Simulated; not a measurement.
An input meant for (Br2Al-mu-H)3 (Al3H3Br6) (charge 0, triplet).

```yaml
crystal:
  periodic: [false, false, false]
  atoms:
    - {symbol: Al, position_ang: [-2.632432, 1.381958, 1.725326]}
    - {symbol: Br, position_ang: [-2.542942, 5.629587, 1.996768]}
    - {symbol: Br, position_ang: [-5.555289, -1.117719, 3.539807]}
    - {symbol: H, position_ang: [0.248632, 0.195925, 2.563850]}
    - {symbol: Al, position_ang: [3.195334, -0.042146, 1.272202]}
    - {symbol: Br, position_ang: [4.898753, -3.629659, 2.792027]}
    - {symbol: Br, position_ang: [5.064889, 3.782515, 1.324679]}
    - {symbol: H, position_ang: [2.267861, -0.472228, -1.790474]}
    - {symbol: Al, position_ang: [-0.557038, -1.301699, -3.094029]}
    - {symbol: Br, position_ang: [-1.462347, -5.253373, -1.784975]}
    - {symbol: Br, position_ang: [-0.506248, 0.089963, -7.111636]}
    - {symbol: H, position_ang: [-2.419135, 0.736876, -1.433545]}
basis:
  gaussian: {orbitals: cc-pVDZ}
magnetization: {spin_polarized: true, initial_magnetization: 2}
hamiltonian: {xc: {name: BHLYP}, dispersion: d4, pseudopotentials: {relativity: scalar}}
scf: {lower_state_search: off}
```

```sh
$ dft run in.yaml --threads 4 --pin off --events-out ev --progress --plain --max-ram 6963MiB
```

It prints (some lines left out):

```
Functional definition: BHLYP
2562 factors; integrals over basis functions are off by at most 4.3e-4 eV
mean field evaluation 1: about -444123.4383 eV, gradient 3.2e1 eV
mean field evaluation 2: about -443335.5906 eV, gradient 1.6e2 eV
mean field evaluation 4: about -444047.6829 eV, gradient 5.2e1 eV
mean field evaluation 8: about -444151.9036 eV, gradient 3.2e0 eV
mean field evaluation 16: about -444153.6260 eV, gradient 2.2e0 eV
mean field evaluation 32: about -444153.8465 eV, gradient 3.3e-4 eV
mean field -444153.84650628 eV, -16322.3528008157 hartree, gradient 4.5e-6 eV, S^2 4.644997; 0 other end points of the search recorded, 0 dependent functions left out
reference -444153.84693039 eV, -16322.3528164016 hartree; 127, 125 occupied and 104, 106 virtual orbitals, 2562 factors
Total energy: -444154.27411368 eV, -16322.3685150978 hartree
Relativity: scalar
Checks for a lower state left out: stability, starts, cluster_reference, orbital_swaps, neighbouring_geometries, increment
```

Q: Something in this input is off. What?

A: The coordinates are in bohr but typed as ångström. The calculation finished and met its thresholds. The result belongs to that input, not to the species as meant. The charge 0 triplet is spin-contaminated (final ⟨S²⟩ up to 4.64, 2.00 for a pure state).

The run behind this (12 atoms in its input) took 1.7 min of wall time on 4 threads of Arm Neoverse V2. The host was shared, and the program was a development build.
